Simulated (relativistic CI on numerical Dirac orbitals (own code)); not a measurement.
## What each ingredient does to the levels of Cn87+

Base calculation: Dirac-Coulomb-Breit CI, orbitals from a KLI potential per configuration, QED by a radiative potential, unscaled Slater integrals.

Configurations in the expansion (outside the closed core [Ne]): 3s2 3p6 3d7, 3s2 3p5 3d8, 3s2 3p4 3d9, 3s 3p6 3d8, 3p6 3d9, 3s2 3p6 3d6 4s, 3s 3p5 3d9, 3s2 3p6 3d6 4p, 3s2 3p6 3d6 4d, 3s2 3p4 3d8 4s, 3s2 3p5 3d7 4s, 3s2 3p6 3d6 4f, 3s2 3p6 3d5 4s2, 3s2 3p4 3d8 4p, 3s2 3p5 3d7 4p, 3s2 3p6 3d6 5s. Levels of other configurations are missing.

Variants: (1) configuration mixing switched off; (2) QED terms removed. Shifts of the energy above 3s2 3p6 3d7 4F_9/2, in eV, for the lowest level and the first level of each name with at least 55 % of one term (blank where a level changes its place among those of its configuration and J or its character, or is not in the variant):

```
               Level     Base   Δ(1)   Δ(2)
  3s2 3p6 3d7 4F_9/2     0.00   0.00   0.00
  3s2 3p6 3d7 4F_7/2   482.66  -0.31  -0.92
 3s2 3p6 3d7 2H_11/2   503.21  -0.60  -0.92
  3s2 3p6 3d7 2F_7/2   520.07  +0.23  -0.91
  3s2 3p6 3d7 2F_5/2   526.36  +0.42  -0.91
  3s2 3p6 3d7 2D_3/2   561.04  +1.72  -0.90
  3s2 3p6 3d7 4F_5/2   976.05  -0.26  -1.83
3s2 3p5 3d8 4G°_11/2  1085.78  -0.59  +5.00
 3s2 3p5 3d8 4F°_9/2  1117.31  +0.07  +5.01
 3s2 3p5 3d8 2P°_1/2  1140.98  +0.26  +5.01
 3s2 3p5 3d8 2P°_3/2  1168.02  +0.58  +5.01
 3s2 3p5 3d8 4G°_9/2  1579.94  -0.49  +4.09
3s2 3p5 3d8 2H°_11/2  1610.78  -0.49  +4.09
 3s2 3p5 3d8 2G°_9/2  1647.21  +0.06  +4.10
```

At this charge energies of transitions that change n are usually good to better than 1 %, and those within a shell (Δn = 0) to a few per cent.

Ionisation energy from the two ground configurations alone: base 12933.8 eV.

LS names give the leading component of a level, which can be under half, so a name can repeat, a term be missing and a line seem to break the LS rules.

Run times: 3 timed runs behind this needed 1.8 to 2.3 s of wall time each, on one thread (processor not recorded).
